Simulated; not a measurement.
Sn+, 49 electrons, occupied as [Kr] 4d10 5s1 5p1 6p1 (not the ground configuration).

Calculated with a radial shooting solver on a logarithmic mesh with Libxc functionals: scalar-relativistic Kohn-Sham, Wu-Cohen GGA, spin-polarised, spherical densities, finite nucleus; open shells are filled with parallel spins first (spin-orbit coupling, left out, can overturn this in heavy ions); Fermi nuclear charge, rms radius 4.6519 fm.

Energy parts (Ry):
total: -12350.96480
kinetic: 12894.49293
electron-nucleus: -29819.02612
Hartree: 4900.84615
exchange-correlation: -327.27776

Orbitals (lengths in bohr, moments of r in powers of bohr; <r^-3> diverges for s and p1/2; r(max) is where P^2 peaks; r(90%) holds 90 % of the orbital's charge):
1s up: occ. 1; eigenvalue (Ry) -2133.142; r(max) 0.01878; <r> 0.02906; r(90%) 0.0522
1s down: occ. 1; eigenvalue (Ry) -2133.136; r(max) 0.01878; <r> 0.02906; r(90%) 0.0522
2s up: occ. 1; eigenvalue (Ry) -322.9120; r(max) 0.1061; <r> 0.1255; r(90%) 0.194
2s down: occ. 1; eigenvalue (Ry) -322.9102; r(max) 0.1061; <r> 0.1255; r(90%) 0.194
2p up: occ. 3; eigenvalue (Ry) -290.0590; r(max) 0.08493; <r^-3> 4697; <r> 0.1096; r(90%) 0.178
2p down: occ. 3; eigenvalue (Ry) -290.0560; r(max) 0.08494; <r^-3> 4697; <r> 0.1096; r(90%) 0.178
3s up: occ. 1; eigenvalue (Ry) -63.14240; r(max) 0.3076; <r> 0.3395; r(90%) 0.499
3s down: occ. 1; eigenvalue (Ry) -63.13772; r(max) 0.3076; <r> 0.3395; r(90%) 0.499
3p up: occ. 3; eigenvalue (Ry) -52.40260; r(max) 0.3010; <r^-3> 869.4; <r> 0.3378; r(90%) 0.508
3p down: occ. 3; eigenvalue (Ry) -52.39768; r(max) 0.3010; <r^-3> 869.4; <r> 0.3378; r(90%) 0.508
3d up: occ. 5; eigenvalue (Ry) -35.84293; r(max) 0.2510; <r^-3> 119.6; <r> 0.3147; r(90%) 0.496
3d down: occ. 5; eigenvalue (Ry) -35.83866; r(max) 0.2510; <r^-3> 119.6; <r> 0.3147; r(90%) 0.496
4s up: occ. 1; eigenvalue (Ry) -10.88004; r(max) 0.7453; <r> 0.8185; r(90%) 1.19
4s down: occ. 1; eigenvalue (Ry) -10.86997; r(max) 0.7454; <r> 0.8181; r(90%) 1.18
4p up: occ. 3; eigenvalue (Ry) -7.63293; r(max) 0.7880; <r^-3> 157.0; <r> 0.8860; r(90%) 1.30
4p down: occ. 3; eigenvalue (Ry) -7.62003; r(max) 0.7881; <r^-3> 157.3; <r> 0.8844; r(90%) 1.30
4d up: occ. 5; eigenvalue (Ry) -2.94218; r(max) 0.8867; <r^-3> 14.62; <r> 1.095; r(90%) 1.70
4d down: occ. 5; eigenvalue (Ry) -2.90875; r(max) 0.8851; <r^-3> 14.89; <r> 1.082; r(90%) 1.67
5s up: occ. 1; eigenvalue (Ry) -1.71687; r(max) 1.944; <r> 2.200; r(90%) 3.18
5s down: occ. 0; eigenvalue (Ry) -1.55233; r(max) 1.914; <r> 2.187; r(90%) 3.18
5p up: occ. 1; eigenvalue (Ry) -1.09676; r(max) 2.293; <r^-3> 15.25; <r> 2.642; r(90%) 3.87
5p down: occ. 0; eigenvalue (Ry) -0.92530; r(max) 2.292; <r^-3> 15.34; <r> 2.650; r(90%) 3.90
5d up: occ. 0; eigenvalue (Ry) -0.41760; r(max) 3.621; <r^-3> 0.7237; <r> 4.576; r(90%) 6.97
6s up: occ. 0; eigenvalue (Ry) -0.48291; r(max) 5.188; <r> 5.547; r(90%) 7.81
6p up: occ. 1; eigenvalue (Ry) -0.35619; r(max) 6.220; <r^-3> 2.489; <r> 6.549; r(90%) 9.15

The highest occupied level is 6p up at -4.846 eV. The configuration is held as typed, so some empty levels lie below it. The density falls to 0.001 e/bohr^3 at r = 4.03 bohr. The spin density at the nucleus is 47.38 e/bohr^3 (1s 0.09, 2s 0.13, 3s 0.00, 4s -0.12, 5s 47.28). Spin moment in Bohr magnetons: 3. The electron density at the nucleus is 1.964e+05 e/bohr^3 (large components only).

Cost: the calculation behind this took 0.22 s on one thread (processor not recorded).
